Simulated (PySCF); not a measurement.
## How methods differ on the fine-structure interval of Sg⁷⁵⁺

Sg⁷⁵⁺ [Ar] 3d10 4s2 4p1 [4p1/2^1, M_J = 1/2] → Sg⁷⁵⁺ [Ar] 3d10 4s2 4p1 [4p3/2^1, M_J = 3/2], as a difference of total energies. All numbers are calculated (PySCF 2.14, the two-component X2C-1e Hamiltonian, in an uncontracted even-tempered set (15 s from 16 bohr⁻², ratio 2.8; 14 p from 21 bohr⁻², ratio 2.8; 8 d from 38 bohr⁻², ratio 2.8; 4 f from 84 bohr⁻², ratio 3)). Correlated levels: [Ne] frozen; the 64 highest virtual spinors dropped. "Screened" scales the spin-orbit matrix elements by Boettger's factors to mimic the two-electron term; Breit and QED terms are absent.

```json
{"method": "GHF (screened spin-orbit)", "fine-structure interval (cm⁻¹)": "5558200"}
{"method": "GMP2 (screened spin-orbit)", "fine-structure interval (cm⁻¹)": "5553400"}
{"method": "GHF (bare spin-orbit)", "fine-structure interval (cm⁻¹)": "5699400"}
```
